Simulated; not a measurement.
Results of a calculation; reference values are marked as such.
Task: The mean radii <r> (bohr) of the occupied orbitals of an atom or ion are listed with their occupations. Code: a radial shooting solver on a logarithmic mesh with Libxc functionals. Model: Dirac Kohn-Sham, BLYP, spin-unpolarised, spherical densities, finite nucleus; Fermi nuclear charge, rms radius of each element as measured or else 0.836 A^(1/3) + 0.57 fm.

| orbital | occ. | <r> |
|---|---|---|
| 1s1/2 | 2 | 0.01240 |
| 2s1/2 | 2 | 0.05117 |
| 2p1/2 | 2 | 0.04100 |
| 2p3/2 | 4 | 0.05209 |
| 3s1/2 | 2 | 0.1336 |
| 3p1/2 | 2 | 0.1250 |
| 3p3/2 | 4 | 0.1448 |
| 3d3/2 | 4 | 0.1244 |
| 3d5/2 | 6 | 0.1301 |
| 4s1/2 | 2 | 0.2887 |
| 4p1/2 | 2 | 0.2857 |
| 4p3/2 | 4 | 0.3239 |
| 4d3/2 | 4 | 0.3181 |
| 4d5/2 | 6 | 0.3291 |
| 4f5/2 | 6 | 0.3128 |
| 4f7/2 | 8 | 0.3181 |
| 5s1/2 | 2 | 0.5875 |
| 5p1/2 | 2 | 0.6053 |
| 5p3/2 | 4 | 0.6825 |
| 5d3/2 | 4 | 0.7418 |
| 5d5/2 | 6 | 0.7666 |
| 6s1/2 | 2 | 1.201 |
| 6p1/2 | 2 | 1.287 |
| 5f5/2 | 1.71429 | 0.9559 |
| 6p3/2 | 4 | 1.447 |
| 5f7/2 | 2.28571 | 0.9716 |

Name the element and its charge. Open shells, if any, are shared by 2j + 1.

Result: Z = 98, californium, charge +8: Cf8+ in [Rn] 5f4. The 1s radius gives Z: for a bare nucleus <r> = (2 gamma + 1)/(2Z) with gamma = sqrt(1 - (Z/c)^2), 0.01223 bohr for Z = 98, and screening makes it slightly larger (0.01240 here). The occupations add up to 90, and the charge is Z minus that.

Time and hardware: the calculation behind this took 0.18 s on one thread (processor not recorded).
